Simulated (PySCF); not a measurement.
HGa, singlet, geometry from GFN2-xTB (such geometries of metal compounds can be far from the true shape).

The PySCF input:
```python
from pyscf import gto, scf

mol = gto.M(
    atom='''
Ga   -0.00000000   -0.00000000   -0.05952365
H     0.00000000    0.00000000    1.84523317
''',
    basis='6-311g**',
    verbose=4,
)

mf = scf.RHF(mol)
mf.kernel()
mf.analyze()
```

Problem. What does this run give for the number of basis functions, nuclear repulsion energy, HOMO-LUMO gap?

Solution. 
| Property | Result |
|---|---|
| number of basis functions | 50 |
| nuclear repulsion energy | 8.6124 Eh |
| HOMO-LUMO gap | 8.68 eV |
